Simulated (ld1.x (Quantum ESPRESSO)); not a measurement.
# Building the RRKJ potential for Bk (Z = 97) (PBEsol, fully relativistic).

* Element: Bk
* Generator: ld1.x (Quantum ESPRESSO) 7.5
* Type: norm-conserving RRKJ (Kleinman–Bylander form)
* Functional: PBEsol
* Relativity: fully relativistic
* Frozen core: [Xe] 4f14 5d10
* Valence charge: 19
* Reference configuration: 5f9 6s2 6p6 6d0 7s2 7p0
* Partial waves: 6s (bound): rc 1.60 bohr; 6p (bound): rc 2.60 bohr; 6d (bound, empty): rc 3.10 bohr; 5f (bound): rc 0.90 bohr
* Local potential: all-electron potential smoothed inside 2.15 bohr (lloc = -2)
* Core correction: Bessel-smoothed model core, default radius (core density twice the valence density)

Open shells are filled in proportion to 2j + 1 (rel_dist='average').

Occupied shells without a wave of their own: 7s. They enter only through the test configuration that unscreens the potential, and ld1.x also counts them in the model core charge.

All-electron outer shells of the reference configuration (PBEsol, scalar-relativistic, ld1.x):

```tsv
shell	level (eV)	outermost node (bohr)	outermost maximum (bohr)
5p	-252.26	0.37	0.64
5d	-121.33	0.39	0.71
6s	-54.53	0.70	1.21
6p	-23.78	0.80	1.47
7s	-3.97	1.59	3.32
5f	-3.60	0.39	0.89
6d	-0.92	0.96	2.43
7p	-0.86	2.08	5.02
```

Question: Does this generation succeed?

Answer: No. ld1.x (Quantum ESPRESSO) 7.5 stopped with "compute_phi: phi has nodes before r_c": the RRKJ expansion in Bessel functions gave a pseudo-wave with a node inside its radius. Before that it printed "This function has    1 nodes for 0 < r <    1.608".

Time and hardware: the run behind this lasted 0.31 s of wall time on one thread (processor not recorded).
